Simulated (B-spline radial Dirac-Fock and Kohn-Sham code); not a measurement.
# The free tungsten atom: differential elastic cross section for electrons at 5 keV

Level of theory: relativistic (Dirac) partial waves in the static field of the Dirac-Fock atom with Furness-McCarthy exchange, without polarisation or absorption potentials; an atomic code on a B-spline grid.

```tsv
θ (°)	dσ/dΩ (Å²/sr)	Sherman function
0	83.0	0.000
1	70.7	0.000
2	46.8	0.000
3	27.6	0.000
5	9.87	0.000
7	4.24	0.000
10	1.55	-0.001
15	0.481	0.001
20	0.210	0.006
25	0.113	0.010
30	0.0707	0.011
40	0.0338	-0.012
50	0.0195	-0.047
60	0.0132	-0.039
70	0.00956	0.026
80	0.00704	0.113
90	0.00507	0.172
100	0.00370	0.140
110	0.00318	-0.021
120	0.00370	-0.180
130	0.00533	-0.208
140	0.00784	-0.167
150	0.0108	-0.116
160	0.0135	-0.071
170	0.0155	-0.034
180	0.0162	0.000
```

Question: What integrated cross sections go with this distribution?

Answer: The total elastic cross section is 1.26 Å², the first transport cross section 0.110 Å² and the second, weighted with (3/2) sin²θ, 0.144 Å². The mean deflection is ⟨1 − cos θ⟩ = 0.0869, and 3.0 % of the collisions scatter beyond 90°.

On this grid of angles the cross section has a minimum near 110°.

Values without a named source are computed, but for edge energies of neutral atoms, which are taken from tables.
